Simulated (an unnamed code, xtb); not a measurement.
## C3H7Ge+: which of two structures lies lower

We compare I, a singlet given by its coordinates, with II, a singlet given by its coordinates. Both are isolated ions in the gas phase, relaxed with B3LYP-D3(BJ)/def2-SVP.

I (Å):

```xyz
11

C    -0.6488   -1.2101    0.6631
C     0.1818   -0.0202    0.1320
C    -0.7203    0.8899   -0.7076
Ge   -2.5326   -0.7067    0.5520
H    -0.3481   -1.5882    1.6577
H    -0.5862   -2.0925   -0.0158
H     0.5980    0.5454    0.9792
H     1.0402   -0.3717   -0.4598
H    -0.2150    1.7677   -1.1406
H    -1.5386    1.3417   -0.0848
H    -1.1838    0.3500   -1.5594
```

Close contacts (Å): C1–C2 1.55, C1–Ge4 1.95, C2–C3 1.53, C1–H5 1.11, C1–H6 1.12, C2–H7 1.10, C2–H8 1.10, C3–H9 1.10, C3–H10 1.12, C3–H11 1.11.

II (Å):

```yaml
atoms:
  - { symbol: C, position_ang: [-0.6937, -1.6675, 0.3189] }
  - { symbol: C, position_ang: [-0.8971, -0.2482, -0.2405] }
  - { symbol: C, position_ang: [0.3653, 0.3137, -0.9180] }
  - { symbol: Ge, position_ang: [-1.5656, -0.9431, -1.9257] }
  - { symbol: H, position_ang: [-1.5107, -1.9724, 0.9869] }
  - { symbol: H, position_ang: [-0.6291, -2.4658, -0.4816] }
  - { symbol: H, position_ang: [0.2809, -1.7707, 0.8264] }
  - { symbol: H, position_ang: [-1.4132, 0.4455, 0.4287] }
  - { symbol: H, position_ang: [0.5990, -0.1700, -1.9149] }
  - { symbol: H, position_ang: [1.2753, 0.0909, -0.3347] }
  - { symbol: H, position_ang: [0.2872, 1.3918, -1.1141] }
```

Close contacts (Å): C1–C2 1.54, C1–Ge4 2.51, C2–C3 1.54, C2–Ge4 1.94, C3–Ge4 2.51, C1–H5 1.10, C1–H6 1.13, C1–H7 1.10, C2–H8 1.09, C3–H9 1.13, C3–H10 1.10, C3–H11 1.10.

Problem. Estimate E(II) − E(I) at the level CCSD(T)/def2-SVP + ΔMP2/def2-TZVPP.

Solution. Too close to call at this level: CCSD(T)/def2-SVP + ΔMP2/def2-TZVPP gives E(II) − E(I) = −3.55 kJ/mol.

Level by level:

```csv
level,geometry,E(II) − E(I) (kJ/mol),departure from the last row (kJ/mol),"job, with rough time for the two"
GFN2-xTB,GFN2-xTB,+22.04,+25.59,optimisation
HF/STO-3G,GFN2-xTB,+23.44,+26.98,"single point, 0.4 s"
r2SCAN-D4/def2-SVP,GFN2-xTB,+3.94,+7.48,"single point, 4.7 s"
B3LYP-D3(BJ)/def2-SVP,B3LYP-D3(BJ)/def2-SVP,−0.40,+3.14,"optimisation, 56 s"
HF/def2-SVP,B3LYP-D3(BJ)/def2-SVP,+18.01,+21.55,part of the CCSD(T) run
MP2/def2-SVP,B3LYP-D3(BJ)/def2-SVP,−1.07,+2.48,part of the CCSD(T) run
CCSD(T)/def2-SVP,B3LYP-D3(BJ)/def2-SVP,+3.12,+6.66,single point
CCSD(T)/def2-SVP + ΔMP2/def2-TZVPP,B3LYP-D3(BJ)/def2-SVP,−3.55,,"single point, 37 s"
```

The largest departure from CCSD(T)/def2-SVP + ΔMP2/def2-TZVPP is that of HF/STO-3G, 26.98 kJ/mol. The last row adds to CCSD(T) the change of the MP2 difference between the two basis sets, here −6.66 kJ/mol.

With harmonic frequencies from B3LYP-D3(BJ)/def2-SVP (ideal gas, rigid rotor, one conformer each, 298.15 K, 1 atm): on the last row, ΔE + ΔZPE = −3.93 kJ/mol. A mode under 50 cm⁻¹ makes harmonic enthalpies and free energies unreliable, so none is given.

The correlated steps freeze 12 core orbitals; the filled d shell of Ge is correlated, in a basis made for valence electrons. Programs: unnamed code, xtb 6.7.1; the last row on 2 threads of Arm Neoverse V1 on a shared host.
